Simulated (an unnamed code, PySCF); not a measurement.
Ga(F)2(OH)(NH3) (F2GaH4NO), SMILES N.[OH][Ga]([F])[F] (of its parts, which are bonded in the computed structure), neutral, multiplicity 1. Atoms are numbered in the order given.

```xyz
9

Ga    -0.1170     0.0264     0.1359
F      0.1059     1.7732     0.2538
F      0.5478    -0.8592     1.5102
O     -1.5373    -0.6281    -0.7352
H     -2.3766    -0.5546    -0.2730
N      1.2742    -0.4240    -1.2997
H      1.9828    -1.0586    -0.9299
H      1.7341     0.4229    -1.6355
H      0.7980    -0.8765    -2.0818
```
Charge 0, spin multiplicity 1.

Geometry optimised at PBE0-D3(BJ)/def2-SVP. The structure was generated by enumeration; whether it is a known compound was not checked. One conformer was computed; it need not be the lowest.

Two levels are set side by side: PBE-D3(BJ)/def2-SVP (unnamed code) and PBE0-D3(BJ)/def2-SVP (unnamed code). Each level has its own optimised geometry; the coordinates shown are those of the second. Frequencies come from the Hessian of PySCF at each geometry. Differences are taken from unrounded values.

```
quantity                            PBE0-D3(BJ)
----------------------------------  -----------
mean bond length (Å)                      1.424
bond Ga1–F2 (Å)                           1.765
bond Ga1–F3 (Å)                           1.765
bond Ga1–O4 (Å)                           1.790
bond Ga1–N6 (Å)                           2.049
bond O4–H5 (Å)                            0.961
bond N6–H7 (Å)                            1.021
bond N6–H8 (Å)                            1.021
bond N6–H9 (Å)                            1.021
highest harmonic wavenumber (cm⁻¹)         3939
mean harmonic wavenumber (cm⁻¹)            1182
zero-point energy (kcal/mol)              35.49
```

What does PBE-D3(BJ) give, and how far is it from PBE0-D3(BJ)? (Estimate from the structure and the level; the computed values follow.)


```
quantity                            PBE-D3(BJ)  PBE-D3(BJ) minus PBE0-D3(BJ)
----------------------------------  ----------  ----------------------------
mean bond length (Å)                     1.439                         0.015
bond Ga1–F2 (Å)                          1.783                         0.018
bond Ga1–F3 (Å)                          1.783                         0.018
bond Ga1–O4 (Å)                          1.811                         0.021
bond Ga1–N6 (Å)                          2.073                         0.024
bond O4–H5 (Å)                           0.973                         0.012
bond N6–H7 (Å)                           1.029                         0.008
bond N6–H8 (Å)                           1.029                         0.008
bond N6–H9 (Å)                           1.030                         0.008
highest harmonic wavenumber (cm⁻¹)        3759                          -180
mean harmonic wavenumber (cm⁻¹)           1139                           -43
zero-point energy (kcal/mol)             34.20                         -1.29
```

GGA bonds tend to be longer and softer than those of functionals with exact exchange. Differences between two approximate levels are no errors against the true value.
